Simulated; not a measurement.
All-electron atom: Bk61+ in [Kr]. Calculated with a radial shooting solver on a logarithmic mesh with Libxc functionals: Dirac Kohn-Sham, relativistic LDA (MacDonald-Vosko exchange, VWN5 correlation), spin-unpolarised, spherical densities, finite nucleus; Fermi nuclear charge, rms radius 5.82 fm (estimated from 0.836 A^(1/3) + 0.57 fm).

Normalised radial functions P(r) = r R(r) (large component), r in bohr:

```
   r/bohr * 3p3/2, o 4s1/2, + 4p3/2 (the largest magnitude, 2.9, reaches the edge; | marks zero, & curves that meet)
 0.001905                             &    o
 0.002422                             +*    o
 0.003079                             |&    o
 0.003883                             |&    o
 0.004936                             |+*   o
 0.006275                             | +*  o
 0.007914                             |  + &
  0.01006                             |   & *
  0.01279                             |o   +   *
  0.01613                           o |      +   *
   0.0205                        o    |       +     *
  0.02607                     o       |        +      *
  0.03287                   o         |        +      *
  0.04179                     o       |      +      *
  0.05312                          o  |  +   *
    0.067                         +*  |   o
  0.08517               *   +         |          o
   0.1083     *          +            |            o
   0.1376  *                 +        |      o
   0.1736      *                o     | +
   0.2207           o   *             |             +
   0.2805        o              *     |                    +
   0.3538             o             * |                +
   0.4497                      o      *        +
   0.5717                           o *  +
    0.721                             &+
   0.9166                             &
```

3p3/2: eigenvalue -8324.0 eV, 1 radial node at r = 0.0634 bohr, <r> = 0.144 bohr, 90 % of the charge inside 0.215 bohr. 4s1/2: eigenvalue -4731.9 eV, 3 radial nodes at r = 0.0141, 0.0592, 0.157 bohr, <r> = 0.269 bohr, 90 % of the charge inside 0.382 bohr. 4p3/2: eigenvalue -4163.0 eV, 2 radial nodes at r = 0.0589, 0.168 bohr, <r> = 0.290 bohr, 90 % of the charge inside 0.413 bohr.

Time and hardware: the run behind this took 0.08 s of wall time on one thread (processor not recorded).
